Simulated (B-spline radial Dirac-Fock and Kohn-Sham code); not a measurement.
# Po²⁷⁺: eigenvalues, ΔSCF and the reference

System: Po²⁷⁺, configuration [Kr] 4d10 4f11.

The density-functional columns are spherical, spin-unpolarised Dirac-Kohn-Sham results without Breit or QED terms: −ε is minus the orbital energy of the initial state and ΔSCF the difference of two total energies. The reference in the last column comes from ΔSCF Dirac-Fock with Breit, self-energy and vacuum polarisation, finite nucleus, configuration average. All numbers are from a radial B-spline solver, in eV; a selection of levels is shown. For the 1s level of heavy atoms much of the gap between ΔSCF and the reference is the Breit and QED part, -536.3 eV here; for other levels the error of the functional can be larger.

```
     level   LDA −ε  LDA ΔSCF  Dirac-Fock
    K (1s)  93780.1   94463.5     93936.0
   L1 (2s)  17572.8   17714.4     17764.4
L2 (2p1/2)  16938.4   17117.9     17070.2
L3 (2p3/2)  14483.3   14632.6     14640.7
   M1 (3s)   4860.8    4913.2      4974.8
M2 (3p1/2)   4571.4    4627.0      4664.5
M3 (3p3/2)   4017.9    4068.4      4111.0
M4 (3d3/2)   3541.0    3599.4      3611.4
M5 (3d5/2)   3423.8    3480.4      3496.3
   N1 (4s)   1701.4    1730.1      1764.7
N2 (4p1/2)   1574.0    1602.7      1628.0
N3 (4p3/2)   1429.3    1456.3      1482.8
N4 (4d3/2)   1220.8    1247.9      1260.0
N5 (4d5/2)   1192.8    1219.4      1232.1
 N6,7 (4f)    918.4     945.8       944.3
```

Values without a named source are computed, but for edge energies of neutral atoms, which are taken from tables.
